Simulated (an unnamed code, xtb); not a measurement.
Relaxing a trial structure of CClGeO+

The starting geometry of this gas-phase singlet has its atoms placed at random.

```yaml
atoms:
  - { symbol: C, position_ang: [-0.0502, -0.6750, 0.4138] }
  - { symbol: Cl, position_ang: [-0.5018, 0.3870, 1.6439] }
  - { symbol: Ge, position_ang: [1.6641, 0.2523, 0.0997] }
  - { symbol: O, position_ang: [-0.9016, -0.0071, -1.0868] }
```

Guess where an optimisation with r2SCAN-D4/def2-SVP ends from this start.

It ends as a structure given below by its coordinates. Distances that change by over a tenth: C1–Ge3 (1.97 → 2.46 Å). Contacts that open: C1–Cl2 (1.69 → 3.25 Å). Contacts that close: C1–O4 (1.85 → 1.12 Å), Cl2–Ge3 (2.66 → 2.11 Å).

The energy falls by 7.94 eV over 15 steps:

```
step  E − E(last) (eV)
   1             7.935
   3             3.117
   4             2.640
   6             1.753
   7             1.143
   9             0.130
  10             0.044
  12             0.004
  13             0.002
  15             0.000
```

Final geometry (Å):

```xyz
4

C    -0.2958   -0.3149   -0.7222
Cl    0.1337    0.5549    2.3771
Ge    1.5256    0.3181    0.8032
O    -1.1530   -0.6010   -1.3877
```

From the same start GFN2-xTB reaches the same bonding as this run.

From so rough a start the end depends on the optimiser's path, so another program may land elsewhere. The end wasn't checked by frequencies. Run with the unnamed code, 75 s on 1 thread of Arm Neoverse N1 (shared host).
